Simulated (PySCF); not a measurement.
PySCF input file for H7Si3, SMILES [SiH3][SiH][SiH3] (connectivity only; charge and spin as stated), charge +1, multiplicity 1, HF/def2-TZVPD. The structure is a stationary point at PBE0-D3(BJ)/def2-SVP. The spin state was assumed, not searched. The isomer is the one that the SMILES or the coordinates give; other isomers of the formula were not compared.

```python
import numpy as np
from pyscf import gto, scf, dft, lo
from pyscf.data import radii
from pyscf.prop.polarizability import rks as pol

mol = gto.M(
    atom='''
    Si    2.10801030    0.33438190    0.35667447
    Si    0.05342174   -0.40924395   -0.54033585
    Si   -2.15807732    0.05026861    0.15061793
    H     2.54788702   -0.90455379    1.06644555
    H     1.81027652    1.46488031    1.27127130
    H     2.96371175    0.66943032   -0.81239686
    H     0.17023760   -1.31090831   -1.72651868
    H    -2.88239147   -1.24627814    0.07403492
    H    -2.57227727    1.01402773   -0.91311658
    H    -2.08441023    0.65770986    1.50288881
    ''',
    basis='def2-TZVPD',
    charge=1,
    spin=0,
    max_memory=1600,
    verbose=4,
)
mf = scf.RHF(mol).density_fit(auxbasis='def2-universal-jkfit')
mf.conv_tol = 1e-10
mf.max_cycle = 100
mf.kernel()
mf.analyze()

# [left out here: the lines that compute and print the populations, bond orders and multipoles]
```

Output:

```
[...]
MO #130 energy= 1.27535365122906   occ= 0
MO #131 energy= 1.28144901170273   occ= 0
MO #132 energy= 1.28313219809979   occ= 0
MO #133 energy= 1.28893995474229   occ= 0
MO #134 energy= 1.32227435737433   occ= 0
MO #135 energy= 1.33410320807564   occ= 0
MO #136 energy= 1.34825850752326   occ= 0
MO #137 energy= 1.35709119603139   occ= 0
MO #138 energy= 1.40081300674388   occ= 0
MO #139 energy= 1.45284055157605   occ= 0
MO #140 energy= 1.49093256091873   occ= 0
MO #141 energy= 1.53724883471553   occ= 0
MO #142 energy= 1.56975862188832   occ= 0
MO #143 energy= 1.58405935270025   occ= 0
MO #144 energy= 1.60075419587231   occ= 0
MO #145 energy= 1.61759205059312   occ= 0
MO #146 energy= 1.62244185528321   occ= 0
MO #147 energy= 1.67229340912456   occ= 0
MO #148 energy= 1.72578419817953   occ= 0
MO #149 energy= 1.76123651396729   occ= 0
MO #150 energy= 1.76261815350601   occ= 0
MO #151 energy= 1.94161538481774   occ= 0
MO #152 energy= 1.94606612377767   occ= 0
MO #153 energy= 1.95354115862441   occ= 0
MO #154 energy= 1.95787060773226   occ= 0
MO #155 energy= 1.97444285349963   occ= 0
MO #156 energy= 1.97495238623874   occ= 0
MO #157 energy= 2.07180404178619   occ= 0
MO #158 energy= 2.09552369409302   occ= 0
MO #159 energy= 2.11203433942378   occ= 0
MO #160 energy= 2.13144326976923   occ= 0
MO #161 energy= 2.13652229065752   occ= 0
MO #162 energy= 2.14118157516668   occ= 0
MO #163 energy= 2.15013812923434   occ= 0
MO #164 energy= 2.18004183680076   occ= 0
MO #165 energy= 2.26792587530676   occ= 0
MO #166 energy= 2.27250532553398   occ= 0
MO #167 energy= 2.55499761118963   occ= 0
MO #168 energy= 2.59416555496417   occ= 0
MO #169 energy= 2.60420716579821   occ= 0
MO #170 energy= 2.61999272816001   occ= 0
MO #171 energy= 2.6224370032202    occ= 0
MO #172 energy= 2.63394455945998   occ= 0
MO #173 energy= 2.64336760552448   occ= 0
MO #174 energy= 2.9038502879583    occ= 0
MO #175 energy= 2.99445088073619   occ= 0
MO #176 energy= 3.04517732487609   occ= 0
MO #177 energy= 3.14498235900128   occ= 0
MO #178 energy= 3.15912683631511   occ= 0
MO #179 energy= 3.16031185476883   occ= 0
MO #180 energy= 3.16410009000156   occ= 0
MO #181 energy= 6.47101927565422   occ= 0
MO #182 energy= 6.67471745232642   occ= 0
MO #183 energy= 6.70924484350194   occ= 0
MO #184 energy= 6.71188617222643   occ= 0
MO #185 energy= 6.71473960414934   occ= 0
MO #186 energy= 6.72557768387479   occ= 0
MO #187 energy= 6.74385451901504   occ= 0
MO #188 energy= 6.79883037908003   occ= 0
MO #189 energy= 6.82551844619226   occ= 0
MO #190 energy= 10.5787994874896   occ= 0
MO #191 energy= 11.0974660693627   occ= 0
MO #192 energy= 11.1768954400166   occ= 0
 ** Mulliken pop on meta-lowdin orthogonal AOs  **
 ** Mulliken pop  **
pop of  0 Si 1s           2.00000
pop of  0 Si 2s           1.99992
pop of  0 Si 3s           1.05997
pop of  0 Si 4s           0.00335
pop of  0 Si 5s           0.00035
pop of  0 Si 6s           0.00014
pop of  0 Si 2px          1.99999
pop of  0 Si 2py          1.99999
pop of  0 Si 2pz          1.99999
pop of  0 Si 3px          0.74129
pop of  0 Si 3py          0.83336
pop of  0 Si 3pz          0.82527
pop of  0 Si 4px          0.00837
pop of  0 Si 4py          0.00900
pop of  0 Si 4pz          0.00921
pop of  0 Si 5px          0.00013
pop of  0 Si 5py          0.00009
pop of  0 Si 5pz          0.00008
pop of  0 Si 6px          0.00001
pop of  0 Si 6py          0.00000
pop of  0 Si 6pz          0.00001
pop of  0 Si 3dxy         0.00514
pop of  0 Si 3dyz         0.01176
pop of  0 Si 3dz^2        0.00594
pop of  0 Si 3dxz         0.00958
pop of  0 Si 3dx2-y2      0.01024
pop of  0 Si 4dxy         0.00123
pop of  0 Si 4dyz         0.00318
pop of  0 Si 4dz^2        0.00055
pop of  0 Si 4dxz         0.00246
pop of  0 Si 4dx2-y2      0.00201
pop of  0 Si 5dxy         0.00024
pop of  0 Si 5dyz         0.00021
pop of  0 Si 5dz^2        0.00008
pop of  0 Si 5dxz         0.00028
pop of  0 Si 5dx2-y2      0.00023
pop of  0 Si 4f-3         0.00014
pop of  0 Si 4f-2         0.00088
pop of  0 Si 4f-1         0.00022
pop of  0 Si 4f+0         0.00005
pop of  0 Si 4f+1         0.00034
pop of  0 Si 4f+2         0.00175
pop of  0 Si 4f+3         0.00022
pop of  1 Si 1s           2.00000
pop of  1 Si 2s           1.99992
pop of  1 Si 3s           1.27248
pop of  1 Si 4s           0.00397
pop of  1 Si 5s           0.00022
pop of  1 Si 6s           0.00012
pop of  1 Si 2px          2.00000
pop of  1 Si 2py          1.99997
pop of  1 Si 2pz          1.99998
pop of  1 Si 3px          1.08803
pop of  1 Si 3py          0.37954
pop of  1 Si 3pz          0.61023
pop of  1 Si 4px          0.00681
pop of  1 Si 4py          0.00437
pop of  1 Si 4pz          0.00651
pop of  1 Si 5px          0.00069
pop of  1 Si 5py          0.00018
pop of  1 Si 5pz          0.00017
pop of  1 Si 6px          0.00003
pop of  1 Si 6py          0.00001
pop of  1 Si 6pz          0.00001
pop of  1 Si 3dxy         0.00583
pop of  1 Si 3dyz         0.00685
pop of  1 Si 3dz^2        0.00355
pop of  1 Si 3dxz         0.00961
pop of  1 Si 3dx2-y2      0.00700
pop of  1 Si 4dxy         0.00140
pop of  1 Si 4dyz         0.00190
pop of  1 Si 4dz^2        0.00198
pop of  1 Si 4dxz         0.00147
pop of  1 Si 4dx2-y2      0.00237
pop of  1 Si 5dxy         0.00074
pop of  1 Si 5dyz         0.00010
pop of  1 Si 5dz^2        0.00023
pop of  1 Si 5dxz         0.00059
pop of  1 Si 5dx2-y2      0.00028
pop of  1 Si 4f-3         0.00074
pop of  1 Si 4f-2         0.00022
pop of  1 Si 4f-1         0.00028
pop of  1 Si 4f+0         0.00050
pop of  1 Si 4f+1         0.00037
pop of  1 Si 4f+2         0.00092
pop of  1 Si 4f+3         0.00077
pop of  2 Si 1s           2.00000
pop of  2 Si 2s           1.99992
pop of  2 Si 3s           1.05998
pop of  2 Si 4s           0.00335
pop of  2 Si 5s           0.00035
pop of  2 Si 6s           0.00014
pop of  2 Si 2px          1.99999
pop of  2 Si 2py          1.99999
pop of  2 Si 2pz          1.99999
pop of  2 Si 3px          0.72534
pop of  2 Si 3py          0.84008
pop of  2 Si 3pz          0.83447
pop of  2 Si 4px          0.00819
pop of  2 Si 4py          0.00895
pop of  2 Si 4pz          0.00945
pop of  2 Si 5px          0.00013
pop of  2 Si 5py          0.00007
pop of  2 Si 5pz          0.00010
pop of  2 Si 6px          0.00002
pop of  2 Si 6py          0.00000
pop of  2 Si 6pz          0.00001
pop of  2 Si 3dxy         0.00466
pop of  2 Si 3dyz         0.01186
pop of  2 Si 3dz^2        0.01129
pop of  2 Si 3dxz         0.00363
pop of  2 Si 3dx2-y2      0.01122
pop of  2 Si 4dxy         0.00261
pop of  2 Si 4dyz         0.00225
pop of  2 Si 4dz^2        0.00227
pop of  2 Si 4dxz         0.00128
pop of  2 Si 4dx2-y2      0.00103
pop of  2 Si 5dxy         0.00021
pop of  2 Si 5dyz         0.00016
pop of  2 Si 5dz^2        0.00015
pop of  2 Si 5dxz         0.00025
pop of  2 Si 5dx2-y2      0.00028
pop of  2 Si 4f-3         0.00021
pop of  2 Si 4f-2         0.00020
pop of  2 Si 4f-1         0.00136
pop of  2 Si 4f+0         0.00052
pop of  2 Si 4f+1         0.00015
pop of  2 Si 4f+2         0.00013
pop of  2 Si 4f+3         0.00105
pop of  3 H 1s            1.05923
pop of  3 H 2s            0.00385
pop of  3 H 3s            0.00063
pop of  3 H 2px           0.00167
pop of  3 H 2py           0.00329
pop of  3 H 2pz           0.00232
pop of  3 H 3px           0.00085
pop of  3 H 3py           0.00100
pop of  3 H 3pz           0.00098
pop of  4 H 1s            1.06136
pop of  4 H 2s            0.00427
pop of  4 H 3s            0.00051
pop of  4 H 2px           0.00061
pop of  4 H 2py           0.00393
pop of  4 H 2pz           0.00310
pop of  4 H 3px           0.00145
pop of  4 H 3py           0.00071
pop of  4 H 3pz           0.00085
pop of  5 H 1s            1.05413
pop of  5 H 2s            0.00441
pop of  5 H 3s            0.00047
pop of  5 H 2px           0.00305
pop of  5 H 2py           0.00147
pop of  5 H 2pz           0.00305
pop of  5 H 3px           0.00059
pop of  5 H 3py           0.00127
pop of  5 H 3pz           0.00110
pop of  6 H 1s            1.02858
pop of  6 H 2s            0.00553
pop of  6 H 3s            0.00026
pop of  6 H 2px           0.00163
pop of  6 H 2py           0.00212
pop of  6 H 2pz           0.00364
pop of  6 H 3px           0.00215
pop of  6 H 3py           0.00015
pop of  6 H 3pz           0.00022
pop of  7 H 1s            1.05419
pop of  7 H 2s            0.00440
pop of  7 H 3s            0.00048
pop of  7 H 2px           0.00251
pop of  7 H 2py           0.00387
pop of  7 H 2pz           0.00118
pop of  7 H 3px           0.00070
pop of  7 H 3py           0.00087
pop of  7 H 3pz           0.00139
pop of  8 H 1s            1.05914
pop of  8 H 2s            0.00386
pop of  8 H 3s            0.00063
pop of  8 H 2px           0.00157
pop of  8 H 2py           0.00301
pop of  8 H 2pz           0.00272
pop of  8 H 3px           0.00085
pop of  8 H 3py           0.00088
pop of  8 H 3pz           0.00110
pop of  9 H 1s            1.06141
pop of  9 H 2s            0.00427
pop of  9 H 3s            0.00051
pop of  9 H 2px           0.00065
pop of  9 H 2py           0.00199
pop of  9 H 2pz           0.00500
pop of  9 H 3px           0.00135
pop of  9 H 3py           0.00113
pop of  9 H 3pz           0.00052
 [note: PySCF takes these on meta-Lowdin orbitals]
 ** Mulliken atomic charges  **
charge of    0Si =      0.45275
charge of    1Si =      0.57910
charge of    2Si =      0.45275
charge of    3H =     -0.07382
charge of    4H =     -0.07679
charge of    5H =     -0.06954
charge of    6H =     -0.04428
charge of    7H =     -0.06960
charge of    8H =     -0.07374
charge of    9H =     -0.07684

WARN: System has nonzero charge 1; the dipole moment is origin-dependent.
Location of origin: [0. 0. 0.]

Dipole moment(X, Y, Z, Debye):  0.06889, -0.51618, -0.68645
Mulliken charges [0.0226 0.5232 0.0228 0.0607 0.0391 0.0704 0.091  0.0702 0.0609 0.0391] spin [0. 0. 0. 0. 0. 0. 0. 0. 0. 0.]
lowdin charges [ 0.487   0.7065  0.487  -0.0951 -0.0979 -0.0959 -0.1025 -0.0959 -0.0952
 -0.0979] spin [0. 0. 0. 0. 0. 0. 0. 0. 0. 0.]
meta_lowdin charges [ 0.4527  0.5791  0.4528 -0.0738 -0.0768 -0.0695 -0.0443 -0.0696 -0.0737
 -0.0768] spin [0. 0. 0. 0. 0. 0. 0. 0. 0. 0.]
IAO charges [ 0.5546  0.5927  0.5546 -0.1056 -0.1087 -0.1006 -0.0722 -0.1006 -0.1055
 -0.1087] spin [0. 0. 0. 0. 0. 0. 0. 0. 0. 0.]
bond order Si1-Si2: Mayer 0.764, Wiberg (Lowdin) 1.084
bond order Si1-Si3: Mayer 0.004, Wiberg (Lowdin) 0.123
bond order Si2-Si3: Mayer 0.764, Wiberg (Lowdin) 1.083
bond order Si1-H4: Mayer 0.933, Wiberg (Lowdin) 0.943
bond order Si2-H4: Mayer -0.004, Wiberg (Lowdin) 0.165
bond order Si1-H5: Mayer 0.967, Wiberg (Lowdin) 0.956
bond order Si2-H5: Mayer -0.002, Wiberg (Lowdin) 0.141
bond order H4-H5: Mayer -0.003, Wiberg (Lowdin) 0.107
bond order Si1-H6: Mayer 0.938, Wiberg (Lowdin) 0.952
bond order Si2-H6: Mayer -0.014, Wiberg (Lowdin) 0.146
bond order H4-H6: Mayer -0.002, Wiberg (Lowdin) 0.107
bond order H5-H6: Mayer -0.000, Wiberg (Lowdin) 0.107
bond order Si1-H7: Mayer 0.005, Wiberg (Lowdin) 0.132
bond order Si2-H7: Mayer 0.900, Wiberg (Lowdin) 1.008
bond order Si3-H7: Mayer 0.005, Wiberg (Lowdin) 0.132
bond order Si2-H8: Mayer -0.014, Wiberg (Lowdin) 0.146
bond order Si3-H8: Mayer 0.938, Wiberg (Lowdin) 0.952
bond order Si2-H9: Mayer -0.005, Wiberg (Lowdin) 0.164
bond order Si3-H9: Mayer 0.933, Wiberg (Lowdin) 0.943
bond order H8-H9: Mayer -0.002, Wiberg (Lowdin) 0.107
bond order Si2-H10: Mayer -0.002, Wiberg (Lowdin) 0.141
bond order Si3-H10: Mayer 0.967, Wiberg (Lowdin) 0.957
bond order H8-H10: Mayer -0.000, Wiberg (Lowdin) 0.107
bond order H9-H10: Mayer -0.003, Wiberg (Lowdin) 0.107
dipole / D [ 0.0689 -0.5162 -0.6865] traceless quadrupole (Buckingham) / D A [[12.3364  1.4082  0.8004]
 [ 1.4082 -6.0397 -0.296 ]
 [ 0.8004 -0.296  -6.2966]]
ESP charges [ 0.3561  0.4567  0.3667 -0.0195 -0.0426 -0.0189 -0.009  -0.0202 -0.0234
 -0.0459]
Isotropic polarizability 77.2942705496
Polarizability anisotropy 32.9388254205
 [note: PySCF takes this from the diagonal elements only; the tensor is not diagonal in this frame, so the rotation-invariant anisotropy is somewhat larger]
```

The run converged.

Cost: around 17 core-seconds (rough).
